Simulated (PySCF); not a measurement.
Ra⁷³⁺ (radium, charge +73) across methods

[Ne] 3s2 3p3, high-spin 4S determinant. All numbers are calculated (PySCF 2.14, scalar relativity by spin-free X2C-1e, in an uncontracted even-tempered set (17 s from 25 bohr⁻², ratio 2.5; 12 p from 32 bohr⁻², ratio 2.5; 4 d from 120 bohr⁻², ratio 2.7; 4 f from 180 bohr⁻², ratio 2.7)).

```tsv
method	E (hartree)	mean ε 3s α (eV)	mean ε 3s β (eV)	mean ε 3p α (eV)	Σ⟨r²⟩ (bohr²)	⟨S²⟩
r2SCAN	-18199.48	-10238.1	-10176.1	-9405.0	0.1563	3.750
PBE0	-18199.41	-10252.1	-10191.1	-9417.1	0.1563	3.750
M06-L	-18198.48	-10240.8	-10173.5	-9405.2	0.1563	3.750
LDA	-18185.14	-10214.6	-10172.4	-9393.9	0.1564	3.750
PBE	-18200.02	-10222.3	-10176.1	-9397.4	0.1563	3.750
UHF	-18196.93456	-10340.0	-10233.5	-9474.6	0.1564	3.750
M06-2X	-18200.86	-10275.5	-10201.0	-9436.8	0.1563	3.750
```

Spin-orbit coupling, which splits the p, d and f shells strongly at this Z, is absent. Spin-orbit coupling is strong in this species (close to jj coupling), so the high-spin LS determinant is a model state, not a physical level.
